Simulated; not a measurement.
Kinetic energies: the exact non-interacting value of the Kohn-Sham orbitals and orbital-free approximations, in hartree. Species: Mc [Rn] 5f14 6d10 7s2 7p3; Rn [Rn]; Zn [Ar] 3d10 4s2; Ga+ [Ar] 3d10 4s2. Method: non-relativistic Kohn-Sham, PBE, spin-polarised, spherical densities, point nucleus; computed with a radial shooting solver on a logarithmic mesh with Libxc functionals. Every spin shell is full or empty, so the densities are truly spherical. Functionals are evaluated on that one density, not self-consistently.

functional,Mc,Rn,Zn,Ga+
exact,43582.6,21865.8,1777.93,1923.07
Thomas-Fermi,41795,20883,1665.0,1802.7
von Weizsacker,13650,7553.2,877.43,938.67
TF + vW/9,43311,21722,1762.5,1907.0
TF + vW/5,44525,22394,1840.5,1990.5
LC94,43599,21874,1776.1,1921.7
revAPBEK,43652,21908,1782.0,1927.9
Thakkar,43201,21694,1768.2,1912.9
Pearson,43261,21691,1755.0,1899.2
PG1,48285,24505,2106.5,2274.2

Cost: 4 timed runs behind this needed 0.27 to 0.55 s of wall time each, on one thread (processor not recorded).
